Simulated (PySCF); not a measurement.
**Finite-field polarisability of Mo⁺ (molybdenum, charge +1)**

[Kr] 4d5, high-spin 6S determinant. Computed with PySCF 2.14 in aug-cc-pVTZ-PP with ECP28MDF (6s6p5d3f2g, 88 functions), with a scalar-relativistic core potential. Frozen: 4s2 4p6. Energy changes in a uniform field (μhartree):

```json
{"axis": "x", "F (au)": "0.0033", "HF": "-98.294", "MP2": "-102.417", "CCSD": "-103.462", "CCSD(T)": "-104.245"}
{"axis": "x", "F (au)": "0.0066", "HF": "-393.702", "MP2": "-410.273", "CCSD": "-414.494", "CCSD(T)": "-417.646"}
```

(1) Derive α along x at CCSD(T) from the two fields.

(2) And the mean polarisability at each level?

## Answers

(1) With ΔE = −αF²/2 − γF⁴/24, α = −(16 ΔE(F) − ΔE(2F))/(6F²) = 19.13 bohr³.

(2) HF 18.04, MP2 18.80, CCSD 18.99, CCSD(T) 19.13 bohr³.
